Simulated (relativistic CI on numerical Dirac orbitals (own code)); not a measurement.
## Cn XLII: q coefficients and field-shift factors

These numbers are calculated, not measured: Dirac-Coulomb-Breit CI, orbitals from a KLI potential per configuration, derivatives by finite differences, unscaled Slater integrals, QED left out (own radial code, finite nucleus).

Configuration list (outside the closed core [Kr] 4d10 4f14): 5s2.5p6.5d3, 5s2.5p6.5d2.5f, 5s2.5p5.5d4, 5s2.5p6.5d.5f2, 5s2.5p6.5d2.6s, 5s.5p6.5d4, 5s2.5p6.5d.5f.6s, 5s2.5p6.5d2.6p. Levels of other configurations are missing.

With x = (α/α₀)² − 1 an excitation energy changes as ω = ω₀ + qx; K = 2q/ω₀ is the relative enhancement. Terms are leading LS components, so labels can repeat. The field-shift factor is F = δν/δ⟨r²⟩ for the transition from the lowest level.

Lowest level 5s2.5p6.5d3 2D_3/2.

```
              Level  ω₀ (cm⁻¹)  q (cm⁻¹)      K  F (GHz/fm²)
 5s2.5p6.5d3 4F_5/2     301987    332800    2.2          126
 5s2.5p6.5d3 4P_3/2     315984    331100    2.1          126
 5s2.5p6.5d3 4P_1/2     331169    331800      2          127
 5s2.5p6.5d3 2G_7/2     333268    334000      2          128
 5s2.5p6.5d3 2H_9/2     333686    331000   1.98          130
 5s2.5p6.5d3 2D_5/2     396718    338100    1.7          132
 5s2.5p6.5d3 4F_7/2     628146    664300   2.12          255
 5s2.5p6.5d3 4F_9/2     644473    666000   2.07          258
 5s2.5p6.5d3 4P_3/2     652065    665700   2.04          253
 5s2.5p6.5d3 2P_1/2     660630    665300   2.01          259
 5s2.5p6.5d3 4P_5/2     662233    663700      2          248
5s2.5p6.5d3 2H_11/2     672382    664500   1.98          262
 5s2.5p6.5d3 2F_5/2     690851    668900   1.94          254
 5s2.5p6.5d3 2F_7/2     691727    664300   1.92          257
 5s2.5p6.5d3 2D_3/2     743962    667600   1.79          265
 5s2.5p6.5d3 2G_9/2     969258    999100   2.06          385
 5s2.5p6.5d3 2P_3/2    1001249    998100   1.99          386
 5s2.5p6.5d3 2D_5/2    1028037    996100   1.94          389
5s2.5p5.5d4 4P°_3/2    1348042    103300  0.153          274
5s2.5p5.5d4 4D°_5/2    1624927    435500  0.536          399
5s2.5p5.5d4 4P°_1/2    1651068    435900  0.528          392
5s2.5p5.5d4 4D°_7/2    1655349    435900  0.527          402
5s2.5p5.5d4 2D°_3/2    1655999    431900  0.522          399
```

At this charge energies of transitions that change n are usually good to better than 1 %, and those within a shell (Δn = 0) to a few per cent.
